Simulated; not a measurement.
C₂H₃O, charge -1, singlet, at a GFN2-xTB geometry (a gas-phase anion, which may not be bound at this level), with bond 4-1 at 1.4 times its length.

The program was given this input:
Input:
```yaml
crystal:
  periodic: [false, false, false]
  atoms:
    - {symbol: C, position_ang: [0.12758253, 0.83909514, -0.40587053]}
    - {symbol: O, position_ang: [0.01305692, -0.00449006, 0.83668314]}
    - {symbol: C, position_ang: [0.01266963, -0.63253186, -0.40519283]}
    - {symbol: H, position_ang: [-1.36076353, 1.41295795, -0.65286595]}
    - {symbol: H, position_ang: [-0.91341079, -1.19766682, -0.63989719]}
    - {symbol: H, position_ang: [0.90296421, -1.25478943, -0.60489199]}
basis:
  gaussian:
    orbitals: STO-3G
hamiltonian:
  xc: hf
total_charge: -1
magnetization: {spin_polarized: false}
correlation: {active_space: {window: {electrons: 4, orbitals: 3}}}
```

Task: What does this run give for the number of basis functions, total energy?

Result: 
| Item | Value |
|---|---|
| number of basis functions | 18 |
| total energy | -300.137502 Ry |

A gas-phase anion may not be bound at this level; its values then depend on the basis.
